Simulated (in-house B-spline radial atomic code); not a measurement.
Configurations of Db6+, with energies counted from [Rn] 5f13. Computed with an all-electron radial atomic-structure program (B-spline basis): Dirac-Hartree-Fock, average of configuration, Fermi nucleus of rms radius 5.95995 fm. Energies include first-order Breit, QED and recoil terms.

Occupations are held fixed; configurations that lie above the ionisation limit could autoionise.

| configuration | E - E(ref) (eV) | highest orbital | its <r> (bohr) |
| --- | --- | --- | --- |
| [Xe] 4f14 5d10 5f13 6s2 6p5 6d1 | 45.704 | 6d5/2 | 1.786 |
| [Rn] 5f12 5g1 | 77.918 | 5g7/2 | 3.732 |
| [Rn] 5f12 10d1 | 92.473 | 10d5/2 | 11.02 |
| [Xe] 4f14 5d10 5f13 6s2 6p5 10s1 | 99.17 | 10s1/2 | 8.521 |
| [Xe] 4f14 5d9 5f13 6s2 6p6 7s1 | 211.79 | 7s1/2 | 2.278 |
| [Xe] 4f14 5d9 5f13 6s2 6p6 8p1 | 245.8 | 8p3/2 | 4.662 |
| [Xe] 4f14 5d9 5f13 6s2 6p6 9p1 | 256.07 | 9p3/2 | 6.912 |
| [Xe] 4f14 5d9 5f13 6s2 6p6 6g1 | 257.96 | 6g7/2 | 5.935 |
| [Xe] 4f14 5d9 5f13 6s2 6p6 9g1 | 268.53 | 9g7/2 | 15.27 |

Task: Order these further configurations by energy, lowest first.
A. [Xe] 4f14 5d10 5f13 6s2 6p5 9g1
B. [Xe] 4f14 5d9 5f13 6s2 6p6 7p1
C. [Xe] 4f14 5d10 5f13 6s2 6p5 10d1
D. [Xe] 4f14 5d9 5f13 6s2 6p6 10g1
E. [Xe] 4f14 5d9 5f14 6s2 6p6

Result: C (103.44 eV), A (107.56 eV), E (171.1 eV), B (224.87 eV), D (270.15 eV).

Task: How far above the reference does [Xe] 4f14 5d9 5f13 6s2 6p6 8s1 lie?

Result: 240.07 eV; its least bound orbital is 8s1/2 with <r> = 3.941 bohr.

Task: How far above the reference does [Xe] 4f14 5d10 5f13 6s2 6p5 10g1 lie?

Result: 109.18 eV; its least bound orbital is 10g7/2 with <r> = 19.32 bohr.

Task: How far above the reference does [Xe] 4f14 5d10 5f13 5g1 6s2 6p5 lie?

Result: 88.871 eV; its least bound orbital is 5g7/2 with <r> = 3.744 bohr.

Cost: 19 timed runs behind this took 1.6 to 2.6 s of wall time each (median 2.1 s), on one thread (processor not recorded).
